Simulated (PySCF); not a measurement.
One ligand Y is varied and pulled off as a radical: Cd(OH)1–Y. Isolated molecules, 0 K electronic values unless said otherwise. One relaxed conformer stands for each flexible species; it need not be the lowest. Multiplicities are imposed; where one is given, others were not computed. Strings in code marks are SMILES.

Computed with B3LYP-D3(BJ)/def2-TZVP // TPSS-D3(BJ)/def2-SVP (PySCF 2.14.0). B3LYP has the VWN-RPA correlation part, as in Gaussian. 

| species | mean distance from the central atom to its bonded neighbours (Å) | HOMO–LUMO gap (eV) | HOMO (eV) | coordination number |
|---|---|---|---|---|
| ligand removed as a radical | 2.074 | – | – | 1 |
| Y = Cl | 2.136 | ? | -8.10 | 2 |
| Y = F ([Cd(OH)(F)]) | 1.952 | 5.91 | -8.25 | 2 |
| Y = Br ([Cd(OH)(Br)]) | 2.200 | 5.58 | -7.92 | ? |
| Y = OH ([Cd(OH)2]) | ? | 5.93 | ? | 2 |
| Y = NH2 | 2.003 | ? | -6.97 | 2 |
| Y = CH3 ([Cd(OH)(CH3)]) | 2.047 | 6.37 | -7.32 | 2 |
| Y = OCH3 | ? | 5.15 | -7.06 | 2 |
| Y = N(CH3)2 ([Cd(OH)(N(CH3)2)]) | ? | ? | ? | 2 |
| Y = SH ([Cd(OH)(SH)]) | 2.166 | 5.25 | -7.11 | 2 |

Question: What belongs in the gaps?

Answer: 
- Y = Cl, HOMO–LUMO gap (eV): 5.79
- Y = Br ([Cd(OH)(Br)]), coordination number: 2
- Y = OH ([Cd(OH)2]), mean distance from the central atom to its bonded neighbours (Å): 1.976
- Y = OH ([Cd(OH)2]), HOMO (eV): -7.84
- Y = NH2, HOMO–LUMO gap (eV): 5.56
- Y = OCH3, mean distance from the central atom to its bonded neighbours (Å): 1.978
- Y = N(CH3)2 ([Cd(OH)(N(CH3)2)]), mean distance from the central atom to its bonded neighbours (Å): 1.997
- Y = N(CH3)2 ([Cd(OH)(N(CH3)2)]), HOMO–LUMO gap (eV): 4.24
- Y = N(CH3)2 ([Cd(OH)(N(CH3)2)]), HOMO (eV): -5.63
